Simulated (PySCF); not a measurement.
HB, charge +1, doublet, geometry from GFN2-xTB (a state made from the parent by changing its charge; the spin is typed, not shown lowest); HF/aug-cc-pVDZ, COSMO(dichloromethane) run with PySCF.

PySCF was given this input:
```python
from pyscf import gto, scf, solvent

mol = gto.M(
    atom='''
B    -0.000000   -0.000000   -0.199076
H     0.000000    0.000000    0.995381
''',
    basis='aug-cc-pvdz',
    charge=1,
    spin=1,
    verbose=4,
)

mf = scf.UHF(mol)
mf = mf.PCM()
mf.with_solvent.method = 'COSMO'
mf.with_solvent.eps = 8.93
mf.kernel()
```

Task: Predict the main parts of the log of this PySCF run.

Result: 
```
PySCF version 2.14.0

[INPUT] verbose = 4
[INPUT] num. atoms = 2
[INPUT] num. electrons = 5
[INPUT] charge = 1
[INPUT] spin (= nelec alpha-beta = 2S) = 1
[INPUT] symmetry False subgroup None
[INPUT] Mole.unit = angstrom
[INPUT] Symbol           X                Y                Z      unit          X                Y                Z       unit  Magmom
[INPUT]  1 B      0.000000000000   0.000000000000  -0.199076000000 AA    0.000000000000   0.000000000000  -0.376199117974 Bohr   0.0
[INPUT]  2 H      0.000000000000   0.000000000000   0.995381000000 AA    0.000000000000   0.000000000000   1.880997479596 Bohr   0.0

nuclear repulsion = 2.21513713310735
number of shells = 13
number of NR pGTOs = 46
number of NR cGTOs = 32
basis = aug-cc-pvdz
ecp = {}

******** <class 'pyscf.solvent._attach_solvent.PCMUHF'> ********
method = PCMUHF
initial guess = minao
damping factor = 0
level_shift factor = 0
DIIS = <class 'pyscf.scf.diis.CDIIS'>
diis_start_cycle = 1
diis_space = 8
diis_damp = 0
SCF conv_tol = 1e-09
SCF conv_tol_grad = None
SCF max_cycles = 50
direct_scf = True
direct_scf_tol = 1e-13
number electrons alpha = 3  beta = 2
******** <class 'pyscf.solvent.pcm.PCM'> (In testing) ********

WARN: PCM is an experimental feature. It is still in testing.
Features and APIs may be changed in the future.

lebedev_order = 29 (302 grids per sphere)
eps = 8.93
frozen = False
Set gradient conv threshold to 3.16228e-05
PCM E_diel = -4.7138681629778e-05
Solvent Energy = -4.7138681629778e-05
init E= -24.9239981086055

PCM E_diel = -0.0994537552472869
Solvent Energy = -0.0994537552472869
cycle= 1 E= -24.8406727578265  delta_E= 0.0833  |g|= 0.211  |ddm|= 0.754
PCM E_diel = -0.0979863717793503
Solvent Energy = -0.0979863717793503
cycle= 2 E= -24.9029173106247  delta_E= -0.0622  |g|= 0.0694  |ddm|= 0.422
PCM E_diel = -0.0976280543148723
Solvent Energy = -0.0976280543148723
cycle= 3 E= -24.9121907399117  delta_E= -0.00927  |g|= 0.0269  |ddm|= 0.176
PCM E_diel = -0.0974805607399017
Solvent Energy = -0.0974805607399017
cycle= 4 E= -24.9140555953911  delta_E= -0.00186  |g|= 0.0102  |ddm|= 0.075
PCM E_diel = -0.0974325446575308
Solvent Energy = -0.0974325446575308
cycle= 5 E= -24.9143545790318  delta_E= -0.000299  |g|= 0.00342  |ddm|= 0.0368
PCM E_diel = -0.0974137398020628
Solvent Energy = -0.0974137398020628
cycle= 6 E= -24.9143844084867  delta_E= -2.98e-05  |g|= 0.000643  |ddm|= 0.0136
PCM E_diel = -0.0974153489847387
Solvent Energy = -0.0974153489847387
cycle= 7 E= -24.9143851073788  delta_E= -6.99e-07  |g|= 0.000177  |ddm|= 0.00323
PCM E_diel = -0.097415797699557
Solvent Energy = -0.097415797699557
cycle= 8 E= -24.9143851690863  delta_E= -6.17e-08  |g|= 3.21e-05  |ddm|= 0.00125
PCM E_diel = -0.0974161136684889
Solvent Energy = -0.0974161136684889
cycle= 9 E= -24.9143851711991  delta_E= -2.11e-09  |g|= 3.32e-06  |ddm|= 0.000175
PCM E_diel = -0.0974161190173712
Solvent Energy = -0.0974161190173712
cycle= 10 E= -24.9143851712201  delta_E= -2.1e-11  |g|= 5.9e-07  |ddm|= 1.43e-05
PCM E_diel = -0.0974161227978814
Solvent Energy = -0.0974161227978814
Extra cycle  E= -24.9143851712205  delta_E= -4.37e-13  |g|= 2.44e-07  |ddm|= 3.36e-06
converged SCF energy = -24.9143851712205  <S^2> = 0.75448002  2S+1 = 2.004475
```
